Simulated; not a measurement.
Task: These are the eigenvalues of the occupied orbitals of an atom or ion with whole-number occupations (hartree). All-electron calculation, scalar-relativistic Kohn-Sham, r2SCAN, spin-polarised, spherical densities, finite nucleus; meta-GGA in the generalised Kohn-Sham scheme; Fermi nuclear charge, rms radius of each element as measured or else 0.836 A^(1/3) + 0.57 fm. Program: a radial shooting solver on a logarithmic mesh with Libxc functionals.

| orbital | eigenvalue |
|---|---|
| 1s | -5800.058 |
| 2s | -1141.846 |
| 2p | -899.7419 |
| 3s | -300.3899 |
| 3p | -234.8004 |
| 3d | -188.3713 |
| 4s | -82.71038 |
| 4p | -61.35827 |
| 4d | -43.57463 |
| 4f | -26.09020 |
| 5s | -20.15380 |
| 5p | -13.27244 |
| 5d | -7.04944 |
| 6s | -3.59124 |
| 6p | -1.94556 |
| 5f | -1.35436 |
| 7s | -0.74836 |

Which element is it, and in what charge state? The configuration may be excited. Open shells, if any, are filled with parallel spins first.

Result: Z = 104, rutherfordium, charge +2: Rf2+ in [Rn] 5f14 7s2. The list shows which subshells hold electrons but not how many an open one holds; the 1s level, -5800.1 hartree, gives Z - s = 107.7 by -(Z - s)^2/2, which with screening and relativity narrows Z to a few neighbours, and the depths of the outer levels then fix element, charge and occupations together.

The run behind this took 0.18 s of wall time on one thread (processor not recorded).
